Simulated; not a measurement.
All-electron atom: At3+ in [Xe] 4f14 5d9 6s2 6p3 (not the ground configuration).

All-electron calculation, Dirac Kohn-Sham, PBE, spin-unpolarised, spherical densities, finite nucleus; open shells fill j = l - 1/2 first; Fermi nuclear charge, rms radius 5.5391 fm. Program: a radial shooting solver on a logarithmic mesh with Libxc functionals.

Energy parts (Ry):
| part | energy |
|---|---|
| total | -45832.4552 |
| kinetic | 54036.6044 |
| electron-nucleus | -116337.3049 |
| Hartree | 17296.7779 |
| exchange-correlation | -828.5325 |

Orbitals (lengths in bohr, moments of r in powers of bohr; <r^-3> diverges for s and p1/2):
| orbital | occ. | eigenvalue (Ry) | <r^-3> |
|---|---|---|---|
| 1s1/2 | 2 | -7034.416 | - |
| 2s1/2 | 2 | -1276.394 | - |
| 2p1/2 | 2 | -1228.228 | - |
| 2p3/2 | 4 | -1037.155 | 26570 |
| 3s1/2 | 2 | -313.4240 | - |
| 3p1/2 | 2 | -291.4556 | - |
| 3p3/2 | 4 | -248.3812 | 6370 |
| 3d3/2 | 4 | -212.3787 | 1123 |
| 3d5/2 | 6 | -203.3194 | 901.5 |
| 4s1/2 | 2 | -75.86094 | - |
| 4p1/2 | 2 | -66.19192 | - |
| 4p3/2 | 4 | -55.43335 | 1601 |
| 4d3/2 | 4 | -39.70255 | 259.0 |
| 4d5/2 | 6 | -37.69559 | 202.9 |
| 4f5/2 | 6 | -17.19689 | 46.57 |
| 4f7/2 | 8 | -16.71902 | 43.98 |
| 5s1/2 | 2 | -16.27842 | - |
| 5p1/2 | 2 | -12.80716 | - |
| 5p3/2 | 4 | -10.59013 | 327.2 |
| 5d3/2 | 4 | -5.60195 | 39.64 |
| 5d5/2 | 5 | -5.30084 | 30.55 |
| 6s1/2 | 2 | -3.61266 | - |
| 6p1/2 | 2 | -2.71614 | - |
| 6p3/2 | 1 | -2.38450 | 48.73 |

The highest occupied level is 6p3/2 at -32.443 eV. The density falls to 0.001 e/bohr^3 at r = 3.77 bohr. Summed over all electrons, <r^2> = 48.36 bohr^2, which gives a Langevin (diamagnetic) susceptibility term of -38.3 x 10^-6 cm^3/mol. The electron density at the nucleus is 3.504e+06 e/bohr^3.

The run behind this took 0.18 s (wall time) on one thread (processor not recorded).
